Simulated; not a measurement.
Someone proposes this structure and relaxes it. Ga2F4, start arrangement: trans-bent.

```xyz
6

Ga     0.0000     0.0000    -1.2200
Ga     0.0000     0.0000     1.2200
F     -0.9845     1.3604    -1.8465
F     -0.9845    -1.3604    -1.8465
F      0.9845     1.3604     1.8465
F      0.9845    -1.3604     1.8465
```
Charge 0, spin multiplicity 1.

Calculation: PBE-D3(BJ)/def2-TZVP, restricted.

After 7 energy evaluations the energy has fallen by 32.9 kcal/mol and the network of the start is kept, and the end is planar, 5 bonds (4 F with 1 neighbour, 2 Ga with 3 neighbours), SMILES [F][Ga]([F])[Ga]([F])[F]. The end point (D2h): probably a shallow saddle point (24i cm⁻¹; another run reaches a lower structure with the same bonds).

Final geometry:
```xyz
6

Ga    -0.4998     0.0000    -1.1154
Ga     0.4998     0.0000     1.1154
F     -0.8936     1.4750    -1.9944
F     -0.8936    -1.4750    -1.9944
F      0.8936     1.4750     1.9944
F      0.8936    -1.4750     1.9944
```

Another start of this set ends 1.08 kcal/mol lower at this level (three-dimensional, 5 bonds (4 F with 1 neighbour, 2 Ga with 3 neighbours); that end against this one: another conformation, F–Ga–Ga–F torsions 90° against 0/180°; D2d). Bonds are judged by distance (1.2 times the sum of covalent radii, 1.32 for bridging hydrogen, 1.5 where pieces are held stiffly; atoms across a flat four-ring of two O, N, S or halogen bridges, and doubly bridged s-block atoms, are not joined).
